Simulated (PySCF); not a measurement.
Two species compared at the same levels of theory.

First species: C₆H₇FN₂Si.
InChI=1S/C6H7FN2Si/c1-9-10-3-5(2-8)6(7)4-10/h3-4,9-10H,1H3/t10-/m1/s1

Second species: C6H7FN2Si.
InChI=1S/C6H7FN2Si/c7-3-1-2-6-4-8-5-9(6)10/h4-5H,3H2,10H3

Levels: PBE0/pcSseg-1 for dipole moment, HOMO energy, LUMO energy and HOMO–LUMO gap; GFN2-xTB for rotational constant A and rotational constant C. Geometries: GFN2-xTB. All species are isolated and taken at one optimised geometry, non-relativistic unless stated. Electronic properties by PySCF.

Dipoles, sizes and rotational constants follow the conformer. The torsions of the flexible species, by atom-mapped SMILES:
- `[CH3:1][NH:2][Si@H:3]1[CH:4]=[C:5]([F:6])[C:7]([C:8]#[N:9])=[CH:10]1`: C1–N2–Si3–C4 82°

```tsv
property	column X	column Y
dipole moment	2.51 D	5.97 D
HOMO energy	-6.62 eV	-7.22 eV
LUMO energy	-0.90 eV	-2.61 eV
HOMO–LUMO gap	5.72 eV	4.61 eV
rotational constant A	1.999 GHz	2.500 GHz
rotational constant C	0.486 GHz	0.538 GHz
```

Task: Which column belongs to which species?

Result: Column X is the second species and column Y the first. The first has 17 atoms and 80 electrons, the second 17 and 80.

Task: How does each property change from the first species to the second?

Result: dipole moment -3.46 D; HOMO energy +0.60 eV; LUMO energy +1.71 eV; HOMO–LUMO gap +1.11 eV; rotational constant A -0.501 GHz; rotational constant C -0.052 GHz.

On the first: A dipole of 5.97 D is allowed in C1, and pure rotational transitions are dipole-allowed. The dipole matches unit charges of opposite sign 1.24 Å apart (1 e·Å = 4.8032 D).

On the second: In atomic units the dipole is 0.99 e·bohr (1 au = 2.5417 D).

Cost: of two timed runs behind this (PBE0/pcSseg-1 NMR shielding; inputs of 17 atoms), the shorter needed 72 s of wall time and the longer 81 s, on one thread of Arm Neoverse N1. The hosts were shared with other jobs.
